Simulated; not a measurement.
`CC(=S)[SiH](F)Cl` + H₂ → `F[SiH2]Cl` + `CC=S` at 700 K and 1 bar (hydrogenolysis of the Si–C bond).

Program: an electronic-structure code. Geometries: PBE0-D4/def2-TZVP. ΔE: electronic, gas phase. CCSD(T)/CBS adds triple-zeta CCSD(T) − MP2 to the extrapolated MP2 energy (def2 sets, frozen cores). This one scheme is used for every species. One conformer a species, not always the lowest.

| species | CCSD(T)/CBS energy (Eh) | H − E (kJ/mol) | S (J/(mol·K)) |
| --- | --- | --- | --- |
| `CC(=S)[SiH](F)Cl` | -1325.04179 | 235.8 | 508.7 |
| H₂ | -1.17544 | 46.8 | 155.3 |
| `F[SiH2]Cl` | -849.96195 | 99.5 | 342.2 |
| `CC=S` | -476.26007 | 186.0 | 338.2 |

H − E and S are ideal-gas, rigid-rotor, harmonic terms from PBE0-D4/def2-TZVP, for one conformer and one mirror image of each species. For small species the MP2-based limit differs from directly extrapolated CCSD(T) by up to some mEh (0.8 for H₂); such offsets cancel only in part. 1 Eh = 2625.50 kJ/mol, R = 8.31446 J/(mol·K).

Task: By hand: ΔE, ΔH, ΔS and ΔG.

Result: ΔE = (-849.96195) + (-476.26007) − (-1325.04179) − (-1.17544) = -0.00479 Eh = -12.6 kJ/mol. Δ(H − E) = 99.5 + 186.0 − 235.8 − 46.8 = 2.9, so ΔH = -9.7 kJ/mol. ΔS = 342.2 + 338.2 − 508.7 − 155.3 = 16.4 J/(mol·K). ΔG = -9.7 − 700 × (16.4)/1000 = -21.2 kJ/mol.

Task: By hand: the equilibrium constant, and the temperature at which ΔG would vanish if ΔH and ΔS stayed fixed.

Result: log₁₀ K = −ΔG/(RT ln 10) = 1.6. ΔH and −TΔS have one sign here, so there is no such temperature.

TΔS isn't small against ΔH here. A doubt of 5 kJ/mol in ΔE shifts log₁₀ K by 0.4 here. Other conformers and mirror images would add mixing entropy, several J/(mol·K) or more a flexible species. Modes under 60 cm⁻¹, often nearly free rotors, make the harmonic entropy too high. These are equilibria of isolated gas molecules and say nothing of rates. Largest T1 diagnostic: 0.016 (customary marks: 0.02 for closed shells, 0.045 for open ones).

Wall times of runs on species here (2 to 10 atoms): PBE0-D4/def2-TZVP relaxation (4 runs), 0.15 s to 4.2 min each; PBE0-D4/def2-TZVP vibrational analysis (4 runs), 0.15 s to 8 min each. They ran on 2 to 4 threads of AMD EPYC 7R13 or Arm Neoverse V1 (where recorded). Some hosts were shared with other jobs. The program was a development build.
